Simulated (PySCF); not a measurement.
BCl2FH2O, neutral, multiplicity 1. Atoms are numbered in the order given.

```xyz
7

B      0.1806     0.1976    -0.1149
F      0.9683     0.9699    -0.8984
Cl     1.0413    -0.7927     1.1079
Cl    -1.1839    -0.6301    -1.0066
O     -0.6666     1.3643     0.7533
H     -1.5718     1.3303     0.3990
H     -0.2875     2.2250     0.5127
```

Geometry optimised at PBE0-D3(BJ)/def2-SVP.

Computed with PySCF with CAM-B3LYP/def2-TZVP.

Atomic charges (e):

```csv
atom,Löwdin,meta-Löwdin,Mulliken
B1,-1.77,0.37,0.28
F2,0.26,-0.34,-0.25
Cl3,0.48,-0.16,-0.18
Cl4,0.43,-0.20,-0.21
O5,0.16,-0.44,-0.38
H6,0.21,0.39,0.37
H7,0.22,0.39,0.38
```

Computed Mayer and Wiberg (Löwdin basis) orders of the bonds:
| bond | Mayer | Wiberg |
|---|---|---|
| B1–F2 | 1.15 | 2.00 |
| B1–Cl3 | 1.25 | 2.05 |
| B1–Cl4 | 1.15 | 1.92 |
| B1–O5 | 0.57 | 1.01 |
| O5–H6 | 0.83 | 0.95 |
| O5–H7 | 0.85 | 0.96 |
